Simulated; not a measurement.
Reaction (redistribution): `[F][Zr]([F])([Cl])[Cl]` + `C#C[SiH2]CC` → `C#[C][Zr]([F])([Cl])[Cl]` + `CC[SiH2]F`

Computed with an electronic-structure code on PBE0-D4/def2-TZVP structures; ΔE is electronic, products minus reactants. CCSD(T)/CBS is the MP2 limit (def2-TZVPP, def2-QZVPP) plus CCSD(T) − MP2 in def2-TZVPP, frozen cores. This one scheme is used for every species. DFT in def2-TZVPP. Elements past krypton have def2 core potentials. For Zr outer-core shells are correlated without core-valence functions, which leaves a few kJ/mol of doubt a bond. Each species was taken in one conformer, which may not be the lowest.

`[F][Zr]([F])([Cl])[Cl]`:

```xyz
5

F    -0.417    0.832   -1.700
Zr   -0.044   -0.038   -0.073
F    -0.703   -1.799   -0.166
Cl    2.260   -0.089    0.269
Cl   -1.097    1.093    1.671
```

`C#C[SiH2]CC`:

Cartesian coordinates in Å:
```
C -1.751 -1.881 -1.365
C -1.049 -1.514 -0.456
Si 0.013 -0.915 0.909
C 0.250 0.936 0.766
C 0.899 1.370 -0.545
H -2.372 -2.211 -2.166
H -0.635 -1.276 2.197
H 1.318 -1.622 0.813
H 0.853 1.259 1.622
H -0.730 1.410 0.887
H 1.891 0.927 -0.665
H 0.298 1.062 -1.404
H 1.015 2.455 -0.593
```

`C#[C][Zr]([F])([Cl])[Cl]`:

```xyz
7

C    -1.026   -0.897   -1.785
C    -0.447   -0.416   -0.830
Zr    0.590    0.433    0.861
F     2.440    0.278    0.562
Cl   -0.015   -0.753    2.769
Cl   -0.008    2.674    1.045
H    -1.534   -1.319   -2.623
```

`CC[SiH2]F`:

Cartesian coordinates in Å:
```
C 0.535 1.305 0.175
C -0.179 0.056 0.687
Si -0.363 -1.285 -0.587
F -1.209 -0.724 -1.831
H -0.005 1.756 -0.660
H 0.627 2.062 0.956
H 1.544 1.071 -0.177
H 0.362 -0.378 1.537
H -1.176 0.308 1.065
H 0.959 -1.710 -1.118
H -1.095 -2.460 -0.046
```

```csv
level,ΔE (kJ/mol)
PBE,64.0
PBE0,59.5
HF/def2-TZVPP,41.4
CCSD/def2-TZVPP,46.8
CCSD(T)/def2-TZVPP,47.2
HF/CBS(def2),42.1
MP2/CBS(def2),50.0
CCSD/CBS(def2),50.0
```

**Question.** What does CCSD(T)/CBS give? (An estimate is asked.)

**Answer.** The program gave: +50.4 kJ/mol. The listed levels differ from it by 13.6, 9.1, -9.0, -3.6, -3.2, -8.3, -0.4, -0.4 kJ/mol.

Largest T1 diagnostic among the species: 0.017.

From PBE to PBE0 (25 % exact exchange), in def2-TZVPP and without D4, ΔE moves by −4.5 kJ/mol. In def2-TZVPP, CCSD(T) changes the Hartree–Fock value by +5.8 kJ/mol (the triples alone add +0.5 kJ/mol) and MP2 changes it by +5.4 kJ/mol.

CCSD(T)/CBS has its own doubt, a few kJ/mol and more with outer-core shells, so smaller differences from it don't rank the levels.

Wall times of runs on species here (5 to 13 atoms): PBE0-D4/def2-TZVPP single point (4 runs), 3 to 4.4 s each on 2 to 4 threads; MP2/def2-QZVPP single point (3 runs), 13 to 30 s each on 4 threads; PBE0-D4/def2-TZVP relaxation (4 runs), 14 to 38 s each on 2 to 4 threads, plus one NVIDIA H100 GPU for one of the runs; CCSD(T)/def2-QZVPP single point, 43 s on one NVIDIA H100 GPU, with 2 threads; PBE0-D4/def2-TZVP vibrational analysis (3 runs), 24 s to 2.3 min each on 2 to 4 threads, plus one NVIDIA H100 GPU for one of the runs; CCSD(T)/def2-TZVPP single point (4 runs), 7.5 s to 4.9 min each on 2 to 4 threads, plus one NVIDIA H100 GPU for one of the runs. They ran on various AMD EPYC and Arm Neoverse processors (where recorded). Some hosts and some GPUs were shared with other jobs. The program was a development build.
